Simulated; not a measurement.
Consider the isomerisation: `CCSC(C)(C)C` → `CC(C)C(C)(C)S`.

Isolated molecules relaxed with PBE0-D4/def2-TZVP; ΔE leaves out vibrations. CBS: MP2 limit from def2 TZ/QZ plus the TZ coupled-cluster correction, frozen cores. Functionals use def2-TZVPP. Each species was taken in one conformer, which may not be the lowest.

```tsv
level	ΔE (kJ/mol)	difference from CCSD(T)/CBS
PBE-D4	4.2	5.2
BLYP-D4	5.3	6.3
r2SCANh-D4	2.1	3.1
BHLYP-D4	2.9	3.9
ωB97M-V	-1.6	-0.6
B2PLYP	5.5	6.5
revPBE	14.7	15.7
r2SCANh	3.4	4.4
BHLYP	7.4	8.4
MP2/def2-TZVPP	-3.3	-2.3
CCSD(T)/CBS	-1.0	0
```

Largest T1 diagnostic among the species: 0.009.

The D4 term adds −6.6 kJ/mol with B3LYP and −3.8 kJ/mol with PBE0; it sums over pairs of atoms, weighted by their polarisabilities, and B3LYP, whose exchange is more repulsive, gets the larger term. In def2-TZVPP, CCSD(T) changes the Hartree–Fock value by −14.7 kJ/mol (the triples alone add −1.0 kJ/mol) and MP2 changes it by −14.1 kJ/mol. At CCSD(T), def2-SVP lies −13.7 kJ/mol from the extrapolated value and def2-TZVPP −2.9 kJ/mol.

CCSD(T)/CBS has its own doubt, a few kJ/mol and more with outer-core shells, so smaller differences from it don't rank the levels.

B3LYP here is the variant with VWN-RPA as its local correlation; programs differ in this.

Wall-clock times of runs on species here (21 atoms): PBE0-D4/def2-TZVPP single point (2 runs), 2 to 2.9 s each; CCSD(T)/def2-TZVPP single point (2 runs), 16 to 21 s each. They ran on one NVIDIA H100 GPU, with 2 threads of AMD EPYC 7R13. The hosts and some GPUs were shared with other jobs. The program was a development build.
